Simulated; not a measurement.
Reactions of `C=CC[O][AlH2]`.

Isolated molecules relaxed with PBE0-D4/def2-TZVP; ΔE leaves out vibrations. CCSD(T)/CBS adds triple-zeta CCSD(T) − MP2 to the extrapolated MP2 energy (def2 sets, frozen cores). This one scheme is used for every species. Double bonds are as drawn, so ΔE can hold a change between cis and trans. For Se outer-core shells are correlated without core-valence functions, which leaves a few kJ/mol of doubt a bond. Scalar relativity is left out up to krypton. Each species was taken in one conformer, which may not be the lowest. Close contacts that the SMILES don't draw, and that count in the energies: H···Al 2.01 Å in `[AlH2][S][AlH][SiH3]`.

Q: Order these by ΔE at CCSD(T)/CBS, lowest first. (Estimate.)
A. `C=CC[O][AlH2]` + `C[SiH2]O` → `C=C[SiH](C)O` + `C[O][AlH2]`
B. `C=CC[O][AlH2]` + `CCS` → `C=CCSCC` + `[OH][AlH2]`
C. `C=CC[O][AlH2]` + `[SiH3][SeH]` → `[AlH2][Se][SiH3]` + `C=CCO`
D. `C=CC[O][AlH2]` + `N[SiH2]S` → `C=CN[SiH2]S` + `C[O][AlH2]`
E. `C=CC[O][AlH2]` + `[SiH3][AlH][S][SiH3]` → `[AlH2][S][AlH][SiH3]` + `C=CCO[SiH3]`
F. `C=CC[O][AlH2]` + `F/C=C\S` → `F/C=C/[S][AlH2]` + `C=CCO`

A: B (-0.59 eV), A (-0.28 eV), E (-0.15 eV), C (+0.02 eV), D (+0.17 eV), F (+0.32 eV).

Largest T1 diagnostic: 0.013, for `[AlH2][S][AlH][SiH3]`.

Wall-clock times of runs on species here: PBE0-D4/def2-TZVP vibrational analysis (15 runs), 22 s to 5.1 min each. They ran on 2 to 4 threads of various AMD EPYC, Arm Neoverse and Intel Xeon processors (where recorded), plus one NVIDIA H100 GPU for one of the runs. Some shared hosts and GPUs; development build.
